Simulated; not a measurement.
Basis-set extrapolation for `C=CS[Si](Cl)(Cl)Cl` (PBE0-D4/def2-TZVP geometry, frozen core, the Gaussian-basis code of the program). Multiplicity 1, RHF reference.

|  | def2-TZVPP | def2-QZVPP |
| --- | --- | --- |
| HF | -2142.698671 | -2142.760025 |
| MP2 correlation | -1.175338 | -1.281749 |
| CCSD(T) correlation | -1.307280 | not run |

Energies in hartree. Use E(X) = E(∞) + A·exp(−7.88·√X) for Hartree–Fock and E(X) = E(∞) + B·X^(−2.97) for correlation, with X = 3 and 4, and add CCSD(T) minus MP2 of the smaller set to the MP2 limit.

**Question.** What is the CCSD(T) energy at the basis-set limit?

**Answer.** HF limit: -2142.760025 + (-0.061354) × 0.13774 = -2142.76848. MP2 limit: -1.281749 + (-0.106411) × 0.74074 = -1.36057. Higher-order term: -1.307280 − (-1.175338) = -0.13194. Total: -2144.26099 hartree, 160.0 kcal/mol below CCSD(T)/def2-TZVPP.

Wall times of runs on this molecule (10 atoms): PBE0-D4/def2-TZVPP single point, 6 s; PBE0-D4/def2-TZVP relaxation, 39 s. They ran on one NVIDIA H100 GPU, with 2 threads of AMD EPYC 7R13. The hosts and some GPUs were shared, so the times are rough. The program was a development build.
